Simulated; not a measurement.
The plutonium ion Pu63+, 31 electrons, occupied as [Ar] 3d10 4s2 4p1. Calculated with a radial shooting solver on a logarithmic mesh with Libxc functionals: scalar-relativistic Kohn-Sham, exchange-only LDA, spin-polarised, spherical densities, point nucleus; open shells are filled with parallel spins first (spin-orbit coupling, left out, can overturn this in heavy ions).

Normalised radial functions P(r) = r R(r), r in bohr:

r          3p down  3d down    4d up
0.0006788   0.0126   0.0000   0.0000
0.0009653   0.0221   0.0001   0.0001
0.001373    0.0386   0.0003   0.0002
0.001952    0.0673   0.0007   0.0005
0.002797    0.1182   0.0018   0.0013
0.003977    0.2029   0.0045   0.0032
0.005656    0.3423   0.0114   0.0079
0.008106    0.5669   0.0288   0.0201
0.01153     0.8860   0.0698   0.0486
0.01639     1.2859   0.1636   0.1134
0.0233      1.6564   0.3639   0.2502
0.0334      1.7268   0.7609   0.5144
0.0475      1.1037   1.3998   0.9136
0.06753    -0.3815   2.2069   1.3260
0.0968     -2.1822   2.8173   1.3377
0.1376     -2.9036   2.6556   0.4198
0.1957     -2.0251   1.6669  -1.2283
0.2783     -0.7036   0.5921  -2.1615
0.3989     -0.0932   0.0888  -1.3968
0.5672     -0.0036   0.0043  -0.3401
0.8064     0.0000   0.0000  -0.0233

3p down: eigenvalue -8413.5 eV, 1 radial node at r = 0.0626 bohr, <r> = 0.144 bohr, 90 % of the charge inside 0.215 bohr. 3d down: eigenvalue -7512.1 eV, 0 radial nodes, <r> = 0.131 bohr, 90 % of the charge inside 0.201 bohr. 4d up (empty): eigenvalue -3932.7 eV, 1 radial node at r = 0.152 bohr, <r> = 0.285 bohr, 90 % of the charge inside 0.413 bohr.

The run behind this took 0.19 s (wall time) on one thread (processor not recorded).
